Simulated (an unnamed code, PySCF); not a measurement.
Three-fold rotor about C1–Si2 in CH8GeSi (SMILES C[SiH2][GeH3]); single points on GFN2-xTB geometries with the dihedral held.
Staggered geometry (60°) (charge 0, multiplicity 1):
```xyz
11

C     -1.57593     0.69647    -0.13317
Si    -0.33241    -0.72907     0.01825
Ge    -1.45734    -2.77283    -0.16297
H     -2.32774     0.64295     0.65025
H     -1.08697     1.66286    -0.05686
H     -2.09406     0.66213    -1.08825
H      0.67688    -0.61278    -1.04102
H      0.35459    -0.64360     1.31248
H     -2.59170    -2.98198     0.79877
H     -2.10236    -3.04916    -1.49056
H     -0.61184    -3.99309     0.05353
```

Frozen-core correlation. Filled d and f shells under p-block atoms count as core. CBS(a, b) extrapolates the correlation energy as X⁻³ and adds the Hartree–Fock energy of set b. MP2 and its Hartree–Fock in def2-QZVPP are density fitted. Rows in 6-31G* carry no dispersion term and start afresh at each structure (6-31G* with six Cartesian d functions); the Pople sets are all-electron and without relativity.

Codes used: unnamed code (Gaussian orbitals); PySCF for 6-31G* rows. Values without a source in brackets are computed.

Energies above the staggered point (kcal/mol):

```csv
dihedral (°),PBE/def2-TZVPP,B3LYP/6-31G*,"MP2/CBS(def2-TZVPP, def2-QZVPP) + ΔCCSD(T)/def2-TZVPP"
0,1.385,1.419,1.504
20,1.008,1.035,1.093
40,0.319,0.331,0.342
60,0.000,0.000,0.000
80,0.322,0.331,0.348
100,1.011,1.035,1.096
120,1.384,1.418,1.502
```

Moments of inertia of the two ends about the bond: 3.103 and 384.009 u Å².

Task: Fit V = V₃/2 (1 − cos 3φ) + V₆/2 (1 − cos 6φ), φ counted from the staggered point, and estimate the harmonic torsional frequency.

Result: 
V₃ is the energy at φ = 60°; at φ = 20° (mean of both sides) V = 0.25 V₃ + 0.75 V₆. The reduced moment I₁I₂/(I₁ + I₂) = 3.079 u Å² gives F = 16.8576/I = 5.476 cm⁻¹ (a rough rule where the frame isn't a symmetric top). Near the minimum V = kφ²/2 with k = (9V₃ + 36V₆)/2, and ω = √(2Fk), with 1 kcal/mol = 349.755 cm⁻¹.
- PBE/def2-TZVPP: V₃ = 1.38, V₆ = -0.035 kcal/mol, k = 1962 cm⁻¹/rad², ω = 147 cm⁻¹
- B3LYP/6-31G*: V₃ = 1.42, V₆ = -0.032 kcal/mol, k = 2033 cm⁻¹/rad², ω = 149 cm⁻¹
- MP2/CBS(def2-TZVPP, def2-QZVPP) + ΔCCSD(T)/def2-TZVPP: V₃ = 1.50, V₆ = -0.041 kcal/mol, k = 2108 cm⁻¹/rad², ω = 152 cm⁻¹

The unnamed code is a first-principles code.
